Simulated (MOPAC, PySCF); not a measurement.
Ligand exchange on a metal centre used in film growth or etching (Zr NH2-OCH3). Isolated molecules, 0 K electronic values unless said otherwise. One relaxed conformer stands for each flexible species; it need not be the lowest.

Quantity: redistribution energy (mixed species minus the weighted end members), in kcal/mol. Semi-empirical values (MOPAC) are differences of heats of formation.

Level 1: PBE-D3(BJ)/def2-TZVP // PBE-D3(BJ)/def2-SVP (PySCF)
Level 2: B3LYP/6-31G* (LANL2DZ on Zr) // PBE-D3(BJ)/def2-SVP (PySCF)
Level 3: PBE/6-31G* (LANL2DZ on Zr) // PBE-D3(BJ)/def2-SVP (PySCF)
Level 4: PM7 // PBE-D3(BJ)/def2-SVP (MOPAC)

| species | level 2 | level 3 | level 4 |
|---|---|---|---|
| 1 of 4 NH2 replaced by OCH3: [Zr(NH2)3(OCH3)] | -1.12 | -1.25 | 0.30 |
| 3 of 4 NH2 replaced by OCH3: [Zr(NH2)(OCH3)3] | -0.37 | -0.60 | 1.52 |
| 2 of 4 NH2 replaced by OCH3: [Zr(NH2)2(OCH3)2] | -0.88 | -1.01 | 1.86 |

Task: What does level 1 give for each?

Result: 
- 1 of 4 NH2 replaced by OCH3: [Zr(NH2)3(OCH3)]: -0.77
- 3 of 4 NH2 replaced by OCH3: [Zr(NH2)(OCH3)3]: -0.12
- 2 of 4 NH2 replaced by OCH3: [Zr(NH2)2(OCH3)2]: -0.43
